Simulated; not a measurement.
Task: Species: the protactinium ion Pa20+. Configuration: [Xe] 4f14 5d2 7s1 (not the ground configuration). Calculated with a radial shooting solver on a logarithmic mesh with Libxc functionals: scalar-relativistic Kohn-Sham, LDA (Slater exchange, Perdew-Wang correlation), spin-unpolarised, spherical densities, point nucleus. Some entries of the table are withheld. Estimate them.

| orbital | occ. | eigenvalue (eV) | r(max) (bohr) |
|---|---|---|---|
| 1s | 2 | (1) | 0.008280 |
| 2s | 2 | (2) | 0.04911 |
| 2p | 6 | -17995.19 | 0.04185 |
| 3s | 2 | -5739.752 | 0.1389 |
| 3p | 6 | -4766.193 | 0.1414 |
| 3d | 10 | (3) | 0.1154 |
| 4s | 2 | -1776.534 | (4) |
| 4p | 6 | -1457.124 | 0.3298 |
| 4d | 10 | -1132.190 | 0.3325 |
| 4f | 14 | -786.3015 | 0.2882 |
| 5s | 2 | -706.7710 | 0.6329 |
| 5p | 6 | -599.9204 | 0.6941 |
| 5d | 2 | -482.8849 | 0.7613 |
| 7s | 1 | -234.3403 | 1.907 |

Result: 
(1) 1s eigenvalue (eV): -113429.9
(2) 2s eigenvalue (eV): -21493.49
(3) 3d eigenvalue (eV): -3910.225
(4) 4s r(max) (bohr): 0.3091

The calculation behind this took 0.16 s (wall time) on one thread (processor not recorded).
